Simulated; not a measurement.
The berkelium ion Bk33+, configuration [Kr] 4d10 4f14 5s2 5p2 (the NIST ground configuration).

Calculated with a radial shooting solver on a logarithmic mesh with Libxc functionals: non-relativistic Kohn-Sham, PBE, spin-polarised, spherical densities, point nucleus; open shells are filled with parallel spins first (spin-orbit coupling, left out, can overturn this in heavy ions); relativity is left out, which matters for an element this heavy.

Energy parts (hartree):
| part | energy |
|---|---|
| total | -28611.6328 |
| kinetic | 28607.6312 |
| electron-nucleus | -65443.1545 |
| Hartree | 8658.6561 |
| exchange-correlation | -434.7657 |

Orbitals (lengths in bohr, moments of r in powers of bohr; r(90%) holds 90 % of the orbital's charge):
orbital  occ.  eigenvalue (hartree)  r(90%)      <r^2>      <r>
1s up       1             -4158.052  0.0277  0.0003243  0.01558
1s down     1             -4158.026  0.0277  0.0003243  0.01558
2s up       1             -759.2399  0.0996   0.004957  0.06507
2s down     1             -759.2272  0.0996   0.004957  0.06507
2p up       3             -737.1532  0.0883   0.003634  0.05483
2p down     3             -737.1314  0.0883   0.003634  0.05483
3s up       1             -221.1180   0.234    0.02954   0.1611
3s down     1             -221.1029   0.234    0.02954   0.1611
3p up       3             -210.2068   0.226    0.02686   0.1525
3p down     3             -210.1878   0.226    0.02686   0.1525
3d up       5             -189.8647   0.203    0.02019   0.1318
3d down     5             -189.8462   0.203    0.02019   0.1318
4s up       1             -82.52294   0.478     0.1276   0.3372
4s down     1             -82.48810   0.478     0.1275   0.3370
4p up       3             -77.36769   0.480     0.1268   0.3350
4p down     3             -77.33038   0.480     0.1267   0.3348
4d up       5             -67.75287   0.480     0.1228   0.3276
4d down     5             -67.71450   0.480     0.1226   0.3274
4f up       7             -54.41211   0.467     0.1086   0.3071
4f down     7             -54.37555   0.466     0.1083   0.3068
5s up       1             -41.50485   0.866     0.4339   0.6248
5s down     1             -41.28869   0.866     0.4338   0.6246
5p up       2             -39.20133   0.884     0.4492   0.6347
5p down     0             -38.98593   0.885     0.4494   0.6347

The highest occupied level is 5p up at -1066.7 eV. The electron density at the nucleus is 6.603e+05 e/bohr^3. Spin moment in Bohr magnetons: 2. Virial ratio -V/T = 2.00014. Summed over all electrons, <r^2> = 5.982 bohr^2, which gives a Langevin (diamagnetic) susceptibility term of -4.74 x 10^-6 cm^3/mol. The spin density at the nucleus is -3.850 e/bohr^3 (1s -2.131, 2s 0.274, 3s 0.510, 4s -0.873, 5s -1.631). For comparison, the ionisation energy in NIST's Atomic Spectra Database is 1200 eV (theoretical). In exact Kohn-Sham theory the highest level is minus the ionisation energy, but local and semilocal functionals leave it too shallow, through self-interaction and a potential that decays too fast; potentials with the right tail come closer. The density falls to 0.001 e/bohr^3 at r = 1.37 bohr.

Run time: the calculation behind this took 0.2 s (wall time) on one thread (processor not recorded).
